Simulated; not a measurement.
Sr+, configuration [Kr] 4f1 (not the ground configuration).

Calculated with a radial shooting solver on a logarithmic mesh with Libxc functionals: Dirac Kohn-Sham, PBE, spin-unpolarised, spherical densities, point nucleus; open shells fill j = l - 1/2 first.

Energy parts (hartree):
| part | energy |
|---|---|
| total | -3179.30584 |
| kinetic | 3275.01415 |
| electron-nucleus | -7658.35832 |
| Hartree | 1308.86932 |
| exchange-correlation | -104.83099 |

Orbitals (lengths in bohr, moments of r in powers of bohr; <r^-3> diverges for s and p1/2; r(max) is where P^2 peaks):
\begin{tabular}{lrrrrrr}
orbital & occ. & eigenvalue (hartree) & r(max) & <r^2> & <r^-3> & <1/r> \\ \hline
1s1/2 & 2 & -585.8421 & 0.02553 & 0.002067 & - & 39.00 \\
2s1/2 & 2 & -79.64907 & 0.1452 & 0.03501 & - & 8.780 \\
2p1/2 & 2 & -72.51812 & 0.1137 & 0.02669 & - & 8.751 \\
2p3/2 & 4 & -70.00414 & 0.1171 & 0.02810 & 1712 & 8.411 \\
3s1/2 & 2 & -12.64664 & 0.4360 & 0.2778 & - & 2.935 \\
3p1/2 & 2 & -10.05724 & 0.4249 & 0.2820 & - & 2.825 \\
3p3/2 & 4 & -9.67178 & 0.4338 & 0.2940 & 265.4 & 2.743 \\
3d3/2 & 4 & -5.12844 & 0.3751 & 0.3001 & 36.24 & 2.521 \\
3d5/2 & 6 & -5.06116 & 0.3778 & 0.3044 & 34.85 & 2.500 \\
4s1/2 & 2 & -1.88010 & 1.191 & 2.076 & - & 0.9953 \\
4p1/2 & 2 & -1.24095 & 1.307 & 2.682 & - & 0.8702 \\
4p3/2 & 4 & -1.19752 & 1.333 & 2.794 & 30.00 & 0.8495 \\
4f5/2 & 1 & -0.09143 & 7.978 & 82.76 & 0.003936 & 0.1314 \\
4f7/2 & 0 & -0.09143 & 7.979 & 82.76 & 0.003935 & 0.1314 \\
\end{tabular}

The highest occupied level is 4f5/2 at -2.488 eV. The density falls to 0.001 e/bohr^3 at r = 3.39 bohr. Summed over all electrons, <r^2> = 109.0 bohr^2, which gives a Langevin (diamagnetic) susceptibility term of -86.3 x 10^-6 cm^3/mol.

The calculation behind this took 0.17 s on one thread (processor not recorded).
